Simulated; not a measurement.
Ga(PH3)Et3 (C6H18GaP), relaxed as a singlet with RKS r2SCAN-D4/def2-SVP, starting from the GFN2-xTB geometry. Force threshold 0.03 eV/Å.

Start:

```xyz
26

Ga    0.3668   -0.2912    0.6167
P    -0.9498    0.7513   -1.5827
H    -0.9174    2.0984   -1.8976
H    -2.3207    0.6499   -1.7433
H    -0.6718    0.3446   -2.8759
C    -1.1425   -1.6679    0.9446
C    -1.2843   -2.6079   -0.2561
H    -2.0908   -1.1332    1.0971
H    -0.9857   -2.2668    1.8496
H    -2.1339   -3.2840   -0.1434
H    -1.4303   -2.0313   -1.1773
H    -0.3835   -3.2099   -0.3796
C     0.3293    1.5371    1.5848
C    -1.1129    1.9939    1.8215
H     0.8462    2.2834    0.9649
H     0.8606    1.5226    2.5437
H    -1.1546    2.9947    2.2549
H    -1.6682    2.0110    0.8764
H    -1.6262    1.3085    2.4965
C     2.0045   -0.8146   -0.5346
C     2.6378    0.4261   -1.1707
H     1.6807   -1.5008   -1.3299
H     2.7713   -1.3539    0.0339
H     3.4444    0.1626   -1.8573
H     1.8861    0.9926   -1.7331
H     3.0450    1.0848   -0.4029
```

Q: Estimate the energy that the relaxation releases and the steps that it takes.

A: 6.7 kcal/mol, in 5 steps; 18 s on 4 threads of Intel Xeon Platinum 8488C on a shared host. No frequencies were taken in this run, so the end may be a saddle point.

Q: Does the start keep its bonding and symmetry?

A: By distances, no bond broke or formed. The bond that changes most is Ga1–P2, from 2.77 to 2.63 Å (atoms count from 1). Point group C3 at the start, C3 at the end, both within 0.05 Å.

Q: Predict the relaxed structure.

A: 
```xyz
26

Ga    0.260   -0.206    0.435
P    -0.994    0.787   -1.658
H    -0.912    2.177   -1.949
H    -2.407    0.673   -1.765
H    -0.685    0.321   -2.965
C    -1.100   -1.605    0.864
C    -1.288   -2.665   -0.224
H    -2.065   -1.120    1.101
H    -0.784   -2.091    1.806
H    -2.045   -3.427    0.039
H    -1.612   -2.220   -1.184
H    -0.348   -3.203   -0.434
C     0.276    1.481    1.505
C    -1.110    2.008    1.884
H     0.849    2.256    0.962
H     0.862    1.281    2.423
H    -1.071    2.941    2.477
H    -1.727    2.229    0.993
H    -1.677    1.271    2.478
C     1.920   -0.745   -0.538
C     2.702    0.417   -1.156
H     1.667   -1.495   -1.310
H     2.563   -1.283    0.185
H     3.615    0.090   -1.687
H     2.096    0.979   -1.892
H     3.016    1.148   -0.392
```
Bond lengths: 3 × C–C 1.53 Å; 3 × C–Ga 2.00 Å; 1 × Ga–P 2.63 Å; 15 × C–H 1.10 to 1.11 Å; 3 × H–P 1.42 Å.
